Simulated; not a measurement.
A structure relaxed at PBE-D4/def2-SVP, charge 0, singlet:

Cartesian coordinates in Å:
```
Cu -0.347 0.631 -0.469
As 1.339 2.171 -0.403
H 1.893 2.691 0.925
H 1.140 3.541 -1.049
H 2.702 1.886 -1.039
Se -2.051 -0.841 -0.592
C -1.265 -2.302 0.504
H -0.338 -2.695 0.046
H -2.016 -3.115 0.539
H -1.058 -1.966 1.537
```

(1) Give its formula, name or SMILES.

(2) Summarise the bond lengths by kind (pairs closer than 1.2 times the sum of covalent radii, bridged metal pairs left out).

Results:

(1) Cu(AsH3)(SeMe) (CH6AsCuSe).

(2) 1 × As–Cu 2.28 Å; 1 × C–Se 1.99 Å; 1 × Cu–Se 2.26 Å; 3 × As–H 1.53 Å; 3 × C–H 1.11 Å. The metal has 2 neighbours: As 2.28 Å, Se 2.26 Å.

The relaxation made no stability test and no search for a lower SCF solution.

Run time: the PBE-D4/def2-SVP relaxation behind this (10 atoms in its input) needed 5.5 s (wall time) on 4 threads of Arm Neoverse V2. The host was shared, and the program was a development build.
